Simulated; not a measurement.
Consider the hydrogenolysis of the Si–F bond: `CO[SiH](F)Cl` + H₂ → `CO[SiH2]Cl` + H–F.

Gas-phase electronic energies from the program, PBE0-D4/def2-TZVP geometries. CCSD(T)/CBS adds triple-zeta CCSD(T) − MP2 to the extrapolated MP2 energy (def2 sets, frozen cores). This one scheme is used for every species. Functionals use def2-TZVPP. HSE06 is defined as in plane-wave codes. One conformer a species, not always the lowest.

`CO[SiH](F)Cl`:

```xyz
9

C    -1.140    0.642   -0.500
O    -0.080    0.637    0.437
Si    1.120   -0.427    0.569
F     2.091   -0.351   -0.686
Cl    0.403   -2.337    0.615
H    -1.839    1.425   -0.208
H    -0.768    0.853   -1.506
H    -1.663   -0.318   -0.506
H     1.877   -0.123    1.786
```

H₂:

```xyz
2

H     0.371   -0.025   -0.035
H    -0.371    0.025    0.035
```

`CO[SiH2]Cl`:

Z-matrix (Å, degrees):
```
C
O 1 1.412
H 1 1.090 2 108.0
H 1 1.094 2 110.9 3 -119.3
H 1 1.096 2 111.5 3 119.3
Si 2 1.626 1 124.4 3 -170.8
Cl 6 2.057 2 111.0 1 -62.5
H 6 1.474 2 106.8 1 179.2
H 6 1.483 2 111.2 1 55.3
```

H–F:

```xyz
2

F     0.353   -0.047   -0.291
H    -0.353    0.047    0.291
```

| level | ΔE (kJ/mol) | difference from CCSD(T)/CBS |
| --- | --- | --- |
| LDA (SPW92) | 132.5 | -2.3 |
| PBE-D4 | 129.9 | -4.9 |
| revPBE-D4 | 130.5 | -4.3 |
| r2SCANh-D4 | 142.4 | 7.6 |
| HSE06-D4 | 128.5 | -6.3 |
| BHLYP-D4 | 139.8 | 5.0 |
| B2PLYP | 137.8 | 3.0 |
| CCSD/def2-SVP | 122.8 | -12.0 |
| SCS-MP2/def2-TZVPP | 136.5 | 1.7 |
| SCS-MP2/def2-QZVPP | 137.7 | 2.9 |
| CCSD(T)/CBS | 134.8 | 0 |

Problem. What do rigid-rotor, harmonic-oscillator terms from PBE0-D4/def2-TZVP frequencies (298.15 K, 1 bar) make of the CCSD(T)/CBS value? (Estimate.)

Solution. The program gave: ΔZPE = +11.4 kJ/mol, ΔH = +144.2 kJ/mol, ΔS = 23 J/(mol·K), ΔG = +137.5 kJ/mol.

Largest T1 diagnostic among the species: 0.011.

From r2SCAN to r2SCAN0 (25 % exact exchange), in def2-TZVPP and without D4, ΔE moves by −4.1 kJ/mol. Leaving LDA and LC-ωPBE aside and taking each functional with its dispersion term where it has one, the values, not all of them listed here, spread over 15.6 kJ/mol, from HSE06-D4 to r2SCAN-D4. LDA lies +4.6 kJ/mol from PBE without D4. At CCSD(T), def2-SVP lies −10.6 kJ/mol from the extrapolated value and def2-TZVPP −1.0 kJ/mol.

CCSD(T)/CBS has its own doubt, a few kJ/mol and more with outer-core shells, so smaller differences from it don't rank the levels.

Wall times of runs on species here (2 to 9 atoms): CCSD(T)/def2-QZVPP single point (2 runs), 0.15 to 0.75 s each on 2 threads; PBE0-D4/def2-TZVPP single point (4 runs), 0.05 to 5.5 s each on 2 to 4 threads; CCSD(T)/def2-SVP single point (4 runs), 0.1 to 2.5 s each on 2 to 4 threads; r2SCANh-D4/def2-TZVPP single point (4 runs), 0.2 to 4.3 s each on 2 to 4 threads; PBE0-D4/def2-TZVP relaxation (4 runs), 0.15 to 55 s each on 2 to 4 threads; PBE0-D4/def2-TZVP vibrational analysis (4 runs), 0.15 s to 2 min each on 2 to 4 threads. The processor was Intel Xeon 6975P-C (where recorded). Some hosts were shared with other jobs. The program was a development build.
